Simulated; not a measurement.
Reactions of AlBrH3NO (`[NH2][Al]([OH])[Br]`).

Program: an electronic-structure code. Geometries: PBE0-D4/def2-TZVP. ΔE: electronic, gas phase. CCSD(T)/CBS adds triple-zeta CCSD(T) − MP2 to the extrapolated MP2 energy (def2 sets, frozen cores). This one scheme is used for every species. DFT in def2-TZVPP. B3LYP here is the variant with VWN-RPA as its local correlation; programs differ in this. For Br, Ga, Ge, Se outer-core shells are correlated without core-valence functions, which leaves a few kJ/mol of doubt a bond. Scalar relativity is left out up to krypton. One conformer a species, not always the lowest. Close contacts that the SMILES don't draw, and that count in the energies: Br···B 2.32 Å in `BCBr`.

```json
{"reaction": "`[NH2][Al]([OH])[Br]` + `BCC[SiH3]` → `[NH2][Al]([OH])[CH2][SiH3]` + `BCBr`", "MP2/CBS(def2) (kJ/mol)": "134", "PBE-D4 (kJ/mol)": "115", "B3LYP-D4 (kJ/mol)": "128", "CCSD/CBS(def2) (kJ/mol)": "137"}
{"reaction": "`[NH2][Al]([OH])[Br]` + `C=NB(O)F` → `C=[N][Al]([NH2])[OH]` + `OB(F)Br`", "MP2/CBS(def2) (kJ/mol)": "89", "PBE-D4 (kJ/mol)": "88", "B3LYP-D4 (kJ/mol)": "90", "CCSD/CBS(def2) (kJ/mol)": "93"}
{"reaction": "`[NH2][Al]([OH])[Br]` + `CBOCO` → `[CH3][Al]([NH2])[Br]` + `OBOCO`", "MP2/CBS(def2) (kJ/mol)": "3", "PBE-D4 (kJ/mol)": "-8", "B3LYP-D4 (kJ/mol)": "-2", "CCSD/CBS(def2) (kJ/mol)": "2"}
{"reaction": "`[NH2][Al]([OH])[Br]` + `O=Cc1ccccc1` → `[NH2][Al]([OH])[CH]=O` + `Brc1ccccc1`", "MP2/CBS(def2) (kJ/mol)": "244", "PBE-D4 (kJ/mol)": "230", "B3LYP-D4 (kJ/mol)": "237", "CCSD/CBS(def2) (kJ/mol)": "244"}
{"reaction": "`[NH2][Al]([OH])[Br]` + `[GaH2][SeH]` → `[NH2][AlH][Br]` + `[OH][GaH][SeH]`", "MP2/CBS(def2) (kJ/mol)": "67", "PBE-D4 (kJ/mol)": "61", "B3LYP-D4 (kJ/mol)": "68", "CCSD/CBS(def2) (kJ/mol)": "69"}
{"reaction": "`[NH2][Al]([OH])[Br]` + `[CH3][GeH]([Cl])[SeH]` → `[NH2][Al]([Cl])[Br]` + `[CH3][GeH]([OH])[SeH]`", "MP2/CBS(def2) (kJ/mol)": "13", "PBE-D4 (kJ/mol)": "12", "B3LYP-D4 (kJ/mol)": "15", "CCSD/CBS(def2) (kJ/mol)": "12"}
{"reaction": "`[NH2][Al]([OH])[Br]` + `C#CF` → `[OH][Al]([F])[Br]` + `C#CN`", "MP2/CBS(def2) (kJ/mol)": "-180", "PBE-D4 (kJ/mol)": "-167", "B3LYP-D4 (kJ/mol)": "-171", "CCSD/CBS(def2) (kJ/mol)": "-174"}
{"reaction": "`[NH2][Al]([OH])[Br]` + `O[SiH](F)[SiH2]S` → `[NH2][Al]([OH])[SH]` + `O[SiH](F)[SiH2]Br`", "MP2/CBS(def2) (kJ/mol)": "17", "PBE-D4 (kJ/mol)": "17", "B3LYP-D4 (kJ/mol)": "17", "CCSD/CBS(def2) (kJ/mol)": "16"}
{"reaction": "`[NH2][Al]([OH])[Br]` + NH₃ → `[NH2][Al]([NH2])[OH]` + HBr", "MP2/CBS(def2) (kJ/mol)": "85", "PBE-D4 (kJ/mol)": "81", "B3LYP-D4 (kJ/mol)": "78", "CCSD/CBS(def2) (kJ/mol)": "81"}
{"reaction": "`[NH2][Al]([OH])[Br]` + `C[O][AlH][SiH2]S` → `C[O][Al]([OH])[Br]` + `[NH2][AlH][SiH2]S`", "MP2/CBS(def2) (kJ/mol)": "-1", "PBE-D4 (kJ/mol)": "-3", "B3LYP-D4 (kJ/mol)": "-2", "CCSD/CBS(def2) (kJ/mol)": "-2"}
```

Question: Give the CCSD(T)/CBS values in the same order. (Estimate.)

Answer: The calculation gave: 131, 91, 1, 241, 67, 11, -173, 16, 81, -2 kJ/mol.

Largest T1 diagnostic: 0.014, for `[NH2][Al]([OH])[CH]=O`.

Wall-clock times of runs on species here (2 to 14 atoms): PBE-D4/def2-TZVPP single point (31 runs), 0.55 to 12 s each on 2 to 4 threads, plus one NVIDIA H100 GPU for 2 of the runs; PBE0-D4/def2-TZVPP single point (31 runs), 0.46 to 17 s each on 2 to 4 threads, plus one NVIDIA H100 GPU for 2 of the runs; B3LYP-D4/def2-TZVPP single point (31 runs), 0.55 to 12 s each on 2 to 4 threads, plus one NVIDIA H100 GPU for 2 of the runs; PBE0-D4/def2-TZVP relaxation (31 runs), 2.4 s to 2.6 min each on 2 to 4 threads, plus one NVIDIA H100 GPU for 2 of the runs; CCSD(T)/def2-TZVPP single point (31 runs), 0.89 s to 4.4 min each on 2 to 4 threads, plus one NVIDIA H100 GPU for 4 of the runs; PBE0-D4/def2-TZVP vibrational analysis (25 runs), 3.5 s to 3.9 min each on 2 to 4 threads, plus one NVIDIA H100 GPU for one of the runs. They ran on various AMD EPYC, Arm Neoverse and Intel Xeon processors (where recorded). Some hosts and some GPUs were shared, and the program was a development build.
